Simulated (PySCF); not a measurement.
C5H12Si, SMILES C[C@H]1CC[Si@@H]1C. Atoms are numbered in the order given.

```xyz
18

C     -1.6721    -1.6775     0.3230
C     -0.8643    -0.5660    -0.3139
C     -1.4078     0.8844    -0.1908
C     -0.0918     1.7017    -0.2559
Si     0.7710     0.1322     0.3670
C      2.4298    -0.4079    -0.3248
H     -1.8060    -1.5053     1.4035
H     -1.1809    -2.6562     0.2049
H     -2.6782    -1.7598    -0.1231
H     -0.7000    -0.7804    -1.3868
H     -2.1722     1.1579    -0.9393
H     -1.8752     1.0109     0.8015
H      0.1900     1.9179    -1.2998
H     -0.0721     2.6433     0.3102
H      0.8045     0.0755     1.8662
H      2.4257    -0.3775    -1.4251
H      3.2375     0.2498     0.0335
H      2.6697    -1.4360    -0.0103
```
Charge 0, spin multiplicity 1.

Geometry: PBE0-D3(BJ)/def2-SVP. The structure was generated by enumeration; whether it is a known compound was not checked.

Two levels are set side by side: PBE/pcSseg-1 (PySCF) and B3LYP/pcSseg-1 (PySCF). GIAO shifts against TMS (²⁹Si), TMS (¹H), TMS (¹³C) at the same level; non-relativistic, no solvent, atoms listed together averaged. Differences are taken from unrounded values.

| quantity | PBE |
|---|---|
| δ(¹³C) of C1 (ppm) | 21.3 |
| δ(¹³C) of C2 (ppm) | 31.5 |
| δ(¹³C) of C3 (ppm) | 34.5 |
| δ(¹³C) of C4 (ppm) | 13.7 |
| δ(²⁹Si) of Si5 (ppm) | 4.7 |
| δ(¹³C) of C6 (ppm) | 1.2 |
| δ(¹H) of H10 (ppm) | 1.66 |
| δ(¹H) of H15 (ppm) | 4.93 |
| δ(¹H) of H16, H17, H18 (ppm) | 0.63 |

Q: These are the PBE values. What does B3LYP give? (Estimate from the structure and the level; the computed values follow.)

A: 
| quantity | B3LYP | PBE minus B3LYP |
|---|---|---|
| δ(¹³C) of C1 (ppm) | 21.2 | 0.2 |
| δ(¹³C) of C2 (ppm) | 30.6 | 0.9 |
| δ(¹³C) of C3 (ppm) | 33.8 | 0.7 |
| δ(¹³C) of C4 (ppm) | 13.5 | 0.2 |
| δ(²⁹Si) of Si5 (ppm) | 5.4 | -0.7 |
| δ(¹³C) of C6 (ppm) | 1.2 | 0.0 |
| δ(¹H) of H10 (ppm) | 1.50 | 0.17 |
| δ(¹H) of H15 (ppm) | 4.72 | 0.21 |
| δ(¹H) of H16, H17, H18 (ppm) | 0.61 | 0.02 |

Rough cost on one machine, each run with all the roots and properties that it gave: B3LYP against PBE within a factor of 2.
